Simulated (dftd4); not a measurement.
Al2Br2F4, singlet, at a GFN2-xTB geometry (such geometries of metal compounds can be far from the true shape); D4 for r2scan run with dftd4.

The dftd4 input:
```
$ dftd4 mol.xyz --func r2scan --charge 0 --json dftd4.json --noedisp

# file mol.xyz
8

Al     1.55810956    -0.00134451     0.00036310
Al    -1.55809240     0.00136709     0.00731589
Br     0.00155530     1.81553385    -0.01098241
F      2.26190107     0.00238496     1.47426211
F      2.27338087    -0.00628316    -1.46799452
Br    -0.00158050    -1.81556702    -0.00029714
F     -2.25529235     0.00631564     1.48434075
F     -2.27991639    -0.00232106    -1.45783533
```

Output, abridged:

```
                    ____  _____ _____     ____  _  _
      -------------|  _ \|  ___|_   _|---|  _ \| || |------------
     |             | | | | |_    | | ___ | | | | || |_           |
     |             | |_| |  _|   | ||___|| |_| |__   _|          |
     |             |____/|_|     |_|     |____/   |_|            |
     |             ===================================           |
     |            E. Caldeweyher, S. Ehlert & S. Grimme          |
     |          Mulliken Center for Theoretical Chemistry        |
     |                    University of Bonn                     |
      -----------------------------------------------------------

Rational (Becke-Johnson) damping: r2scan-D4-ATM
---------------------
  s6         1.0000
  s8         0.6019
  s9         1.0000
  a1         0.5156
  a2         5.7734
 alp        16.0000
--------------------

Dispersion energy:      -2.7208554391177E-03 Eh

[Info] JSON dump of results written to 'dftd4.json'
```
